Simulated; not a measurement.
Reactions of CH6AlFO2Si (`C[Si](O)(F)[AlH][OH]`).

Gas-phase electronic energies from the program, PBE0-D4/def2-TZVP geometries. CCSD(T)/CBS adds triple-zeta CCSD(T) − MP2 to the extrapolated MP2 energy (def2 sets, frozen cores). This one scheme is used for every species. DFT in def2-TZVPP. Elements past krypton have def2 core potentials. For Se, Te outer-core shells are correlated without core-valence functions, which leaves a few kJ/mol of doubt a bond. Scalar relativity is left out up to krypton. One conformer a species, not always the lowest.

```tsv
reaction	MP2/CBS(def2) (kJ/mol)	PBE-D4 (kJ/mol)	B2PLYP (kJ/mol)
`C[Si](O)(F)[AlH][OH]` + `C[SeH]` → `C[Se][AlH][OH]` + `C[SiH](O)F`	-149	-119	-135
`C[Si](O)(F)[AlH][OH]` + NH₃ → `C[Si](N)(O)F` + `[OH][AlH2]`	-96	-67	-91
`C[Si](O)(F)[AlH][OH]` + H₂O → `[OH][AlH][OH]` + `C[SiH](O)F`	-165	-133	-165
`C[Si](O)(F)[AlH][OH]` + `O=C(S)[TeH]` → `C[Si](O)(F)[TeH]` + `O=[C](S)[AlH][OH]`	-95	-74	-87
`C[Si](O)(F)[AlH][OH]` + `BO` → `B[O][AlH][OH]` + `C[SiH](O)F`	-166	-129	-164
`C[Si](O)(F)[AlH][OH]` + `C=CF` → `C=[C](F)[AlH][OH]` + `C[SiH](O)F`	-30	-9	-26
`C[Si](O)(F)[AlH][OH]` + `N[SiH3]` → `[OH][AlH][NH][SiH3]` + `C[SiH](O)F`	-131	-99	-124
`C[Si](O)(F)[AlH][OH]` + H₂S → `[OH][AlH][SH]` + `C[SiH](O)F`	-144	-116	-135
```

Task: Give the CCSD(T)/CBS values in the same order. (An estimate is asked.)

Result: The calculation gave: -137, -89, -155, -91, -157, -24, -122, -133 kJ/mol.

Largest T1 diagnostic: 0.017, for `O=[C](S)[AlH][OH]`.

Wall-clock times of runs on species here (3 to 12 atoms): PBE-D4/def2-TZVPP single point (20 runs), 0.2 to 3.6 s each on 2 to 4 threads, plus one NVIDIA H100 GPU for one of the runs; PBE0-D4/def2-TZVP vibrational analysis (17 runs), 0.8 s to 2.7 min each on 2 to 4 threads. They ran on various AMD EPYC, Arm Neoverse and Intel Xeon processors (where recorded). Some hosts and some GPUs were shared with other jobs. The program was a development build.
